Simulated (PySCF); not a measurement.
C$_{3}$H$_{8}$N, charge -1, singlet, at a GFN2-xTB geometry (a state made from the parent by changing its charge) (in this run its highest filled SCF level lies above zero, so its values depend strongly on the basis, on diffuse functions most of all); DF-R2SCAN/aug-cc-pVDZ (PySCF).

Here is a job for PySCF.
```python
from pyscf import gto, scf, dft
import numpy

mol = gto.Mole()
mol.atom = '''
    C     1.496567    0.657378    0.262143
    C     0.610239   -0.585561   -0.148778
    N    -0.644510   -0.332323   -0.699336
    C    -1.567658    0.110166    0.256125
    H     2.477875    0.339597    0.626631
    H     1.629687    1.309474   -0.599784
    H     0.997710    1.220676    1.048432
    H     1.209368   -1.151453   -0.886897
    H     0.581271   -1.226898    0.802819
    H    -1.417946    1.164603    0.671915
    H    -1.623216   -0.535098    1.196842
    H    -2.578066    0.113459   -0.181552
'''
mol.basis = 'aug-cc-pvdz'
mol.charge = -1
mol.spin = 0
mol.verbose = 4
mol.cart = True
mol.build()
print('smallest overlap eigenvalue', numpy.linalg.eigvalsh(mol.intor('int1e_ovlp'))[0])

mf = dft.RKS(mol)
mf.xc = 'r2scan'
mf = mf.density_fit(auxbasis='def2-universal-jkfit')
mf.kernel()
mf.analyze()
```

Task: Predict the main parts of the log of this PySCF run.

Result: 
```
PySCF version 2.14.0

[INPUT] verbose = 4
[INPUT] num. atoms = 12
[INPUT] num. electrons = 34
[INPUT] charge = -1
[INPUT] spin (= nelec alpha-beta = 2S) = 0
[INPUT] symmetry False subgroup None
[INPUT] Mole.unit = angstrom
[INPUT] Cartesian GTO integrals (6d 10f)
[INPUT] Symbol           X                Y                Z      unit          X                Y                Z       unit  Magmom
[...]
nuclear repulsion = 126.030192918256
number of shells = 72
number of NR pGTOs = 236
number of NR cGTOs = 172
basis = aug-cc-pvdz
ecp = {}
smallest overlap eigenvalue 4.2209874361965746e-05

******** <class 'pyscf.df.df_jk.DFRKS'> ********
method = DFRKS
initial guess = minao
damping factor = 0
level_shift factor = 0
DIIS = <class 'pyscf.scf.diis.CDIIS'>
diis_start_cycle = 1
diis_space = 8
diis_damp = 0
SCF conv_tol = 1e-09
SCF conv_tol_grad = None
SCF max_cycles = 50
direct_scf = False
XC library pyscf.dft.libxc version 7.1.2
    S. Lehtola, C. Steigemann, M. J. T. Oliveira, and M. A. L. Marques,  SoftwareX 7, 1–5 (2018)
XC functionals = r2scan
    J. W. Furness, A. D. Kaplan, J. Ning, J. P. Perdew, and J. Sun,  J. Phys. Chem. Lett. 11, 8208–8215 (2020)
    J. W. Furness, A. D. Kaplan, J. Ning, J. P. Perdew, and J. Sun,  J. Phys. Chem. Lett. 11, 9248–9248 (2020)
    J. W. Furness, A. D. Kaplan, J. Ning, J. P. Perdew, and J. Sun,  J. Phys. Chem. Lett. 11, 8208–8215 (2020)
    J. W. Furness, A. D. Kaplan, J. Ning, J. P. Perdew, and J. Sun,  J. Phys. Chem. Lett. 11, 9248–9248 (2020)
radial grids:
    Treutler-Ahlrichs [JCP 102, 346 (1995); DOI:10.1063/1.469408] (M4) radial grids

becke partition: Becke, JCP 88, 2547 (1988); DOI:10.1063/1.454033
pruning grids: <function nwchem_prune>
grids dens level: 3
symmetrized grids: False
atomic radii adjust function: <function treutler_atomic_radii_adjust>
small_rho_cutoff = 0
Set gradient conv threshold to 3.16228e-05
Initial guess from minao.
tot grids = 134720
init E= -173.733947347403
[...]
cycle= 1 E= -173.561390712631  delta_E= 0.173  |g|= 0.765  |ddm|= 4.38
[...]
cycle= 2 E= -169.710434013661  delta_E= 3.85  |g|= 2.68  |ddm|=  337
[...]
cycle= 3 E= -173.692410267104  delta_E= -3.98  |g|= 0.436  |ddm|=  337
[...]
cycle= 4 E= -173.735915647574  delta_E= -0.0435  |g|= 0.194  |ddm|= 1.53
[...]
cycle= 5 E= -173.74705323695  delta_E= -0.0111  |g|= 0.0527  |ddm|= 3.46
[...]
cycle= 6 E= -173.747549860267  delta_E= -0.000497  |g|= 0.0345  |ddm|= 0.571
[...]
cycle= 7 E= -173.747848098918  delta_E= -0.000298  |g|= 0.00931  |ddm|= 0.338
[...]
cycle= 8 E= -173.747872799013  delta_E= -2.47e-05  |g|= 0.00271  |ddm|= 0.107
[...]
cycle= 9 E= -173.747874835508  delta_E= -2.04e-06  |g|= 0.000959  |ddm|= 0.0697
[...]
cycle= 10 E= -173.747875075012  delta_E= -2.4e-07  |g|= 0.0004  |ddm|= 0.0174
[...]
cycle= 11 E= -173.747875130709  delta_E= -5.57e-08  |g|= 6.3e-05  |ddm|= 0.00721
[...]
cycle= 12 E= -173.747875134138  delta_E= -3.43e-09  |g|= 3.36e-05  |ddm|= 0.00506
[...]
cycle= 13 E= -173.74787513468  delta_E= -5.42e-10  |g|= 1.65e-05  |ddm|= 0.00199
[...]
Extra cycle  E= -173.747875134188  delta_E= 4.92e-10  |g|= 4.97e-05  |ddm|= 0.00136
converged SCF energy = -173.747875134188
**** SCF Summaries ****
Total Energy =                        -173.747875134188007
Nuclear Repulsion Energy =             126.030192918255906
One-electron Energy =                 -489.244780450945143
Two-electron Energy =                  189.466712398501215
Two-electron Coulomb Energy =          215.670351891830762
DFT Exchange-Correlation Energy =      -26.203639493329536
HOMO-LUMO gap [eV] =                     1.101461973606936
**** MO energy ****
[...]
 ** Mulliken pop on meta-lowdin orthogonal AOs  **
 ** Mulliken pop  **
 ** Mulliken atomic charges  **
charge of    0C =     -0.37648
charge of    1C =     -0.07214
charge of    2N =     -0.59066
charge of    3C =     -0.20137
charge of    4H =      0.03632
charge of    5H =      0.07124
charge of    6H =      0.08203
charge of    7H =      0.04900
charge of    8H =     -0.04147
charge of    9H =     -0.00439
charge of   10H =     -0.01841
charge of   11H =      0.06634

WARN: System has nonzero charge -1; the dipole moment is origin-dependent.
Location of origin: [0. 0. 0.]

Dipole moment(X, Y, Z, Debye):  0.87119,  1.17926,  0.72909
```
